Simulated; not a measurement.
LiCp (C₅H₅Li). The state is a singlet with charge 0. Geometry PBE0-D4/def2-SVP.

```xyz
11

Li    0.810   -0.659   -1.161
C     0.928    0.602    0.502
C     0.459   -0.675    0.899
C    -0.750   -0.934    0.204
C    -1.026    0.183   -0.624
C     0.010    1.132   -0.439
H     1.825    1.099    0.873
H     0.931   -1.333    1.630
H    -1.370   -1.825    0.306
H    -1.896    0.301   -1.271
H     0.078    2.110   -0.919
```

(1) Estimate the orbital energies around the gap (eV) with LDA (SPW92)/def2-TZVP, PBE-D4/def2-TZVP, r2SCAN-D4/def2-TZVP, B97M-V/def2-TZVP, CAM-B3LYP-D4/def2-TZVP.

Answers

(1) 
| orbital | LDA (SPW92)/def2-TZVP | PBE-D4/def2-TZVP | r2SCAN-D4/def2-TZVP | B97M-V/def2-TZVP | CAM-B3LYP-D4/def2-TZVP |
| --- | --- | --- | --- | --- | --- |
| HOMO−9 | -12.50 | -12.48 | -13.11 | -13.29 | -15.96 |
| HOMO−8 | -12.50 | -12.48 | -13.11 | -13.29 | -15.96 |
| HOMO−7 | -12.30 | -12.19 | -12.68 | -12.71 | -15.55 |
| HOMO−6 | -8.88 | -8.78 | -9.12 | -9.23 | -11.81 |
| HOMO−5 | -8.86 | -8.78 | -9.12 | -9.23 | -11.81 |
| HOMO−4 | -8.86 | -8.68 | -9.02 | -9.03 | -11.68 |
| HOMO−3 | -8.46 | -8.34 | -8.63 | -8.74 | -11.27 |
| HOMO−2 | -8.46 | -8.34 | -8.63 | -8.73 | -11.27 |
| HOMO−1 | -5.27 | -5.05 | -5.19 | -5.16 | -7.26 |
| HOMO | -5.26 | -5.05 | -5.18 | -5.16 | -7.26 |
| LUMO | -1.20 | -1.20 | -0.64 | -1.14 | -0.21 |
| LUMO+1 | 0.67 | 0.81 | 1.19 | 1.00 | 2.06 |
| LUMO+2 | 0.67 | 0.91 | 1.19 | 1.18 | 2.29 |
| LUMO+3 | 0.79 | 0.91 | 1.60 | 1.18 | 2.29 |
| LUMO+4 | 1.03 | 1.11 | 1.76 | 1.24 | 3.00 |
| LUMO+5 | 1.03 | 1.11 | 1.76 | 1.24 | 3.00 |

Cost: 5 timed runs behind this (inputs of 11 atoms) took 1.1 to 7.5 s of wall time each (median 2.4 s), on 4 threads of Arm Neoverse V2. Among them: PBE-D4/def2-TZVP single point, 1.6 s; CAM-B3LYP-D4/def2-TZVP single point, 2.4 s; r2SCAN-D4/def2-TZVP single point, 4 s; B97M-V/def2-TZVP single point, 7.5 s. The times give a sense of scale, and aren't a controlled comparison. The hosts were shared, and the program was a development build.
